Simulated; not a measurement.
Values are calculated unless marked as measured or tabulated.
Initial-state core-level shifts of neutral moscovium when its valence configuration changes from [Rn] 5f14 6d10 7s2 7p3. Level of theory: scalar-relativistic Kohn-Sham, PBEsol, spin-polarised, spherical densities, finite nucleus; open shells are filled with parallel spins first (spin-orbit coupling, left out, can overturn this in heavy ions); Fermi nuclear charge, rms radius 6.1 fm (estimated from 0.836 A^(1/3) + 0.57 fm) (a radial shooting solver on a logarithmic mesh with Libxc functionals). Shifts are changes of the shell-averaged eigenvalues in eV (positive: less bound); the change of the density at the nucleus, which sets a Mossbauer isomer shift, is in e/bohr^3, on a base of 5.376e+07.

valence                     1s       4p       5s       6p  density at nucleus
5f14 6d10 7s1 7p4       -2.436   -2.399   -2.397   -2.323               -3236
5f14 6d10 7s1.5 7p3.5   -1.233   -1.214   -1.213   -1.177               -1597
5f13 6d10 7s2 7p4      -14.522  -15.512  -14.579   -7.296               +1775
5f14 6d8 7s2 7p5        -9.642   -9.701   -9.589   -8.461               +1077
5f12 6d10 7s2 7p5      -29.265  -31.247  -29.279  -14.507               +3595
5f13 6d10 7s1 7p5      -16.846  -17.798  -16.860   -9.483               -1750
5f14 6d9 7s1.5 7p4.5    -6.027   -6.039   -5.986   -5.411               -1142
5f12 6d9 7s2 7p6       -34.190  -36.192  -34.137  -18.666               +4171

Cost: 9 timed runs behind this needed 0.48 to 0.51 s of wall time each (median 0.5 s), on one thread (processor not recorded).
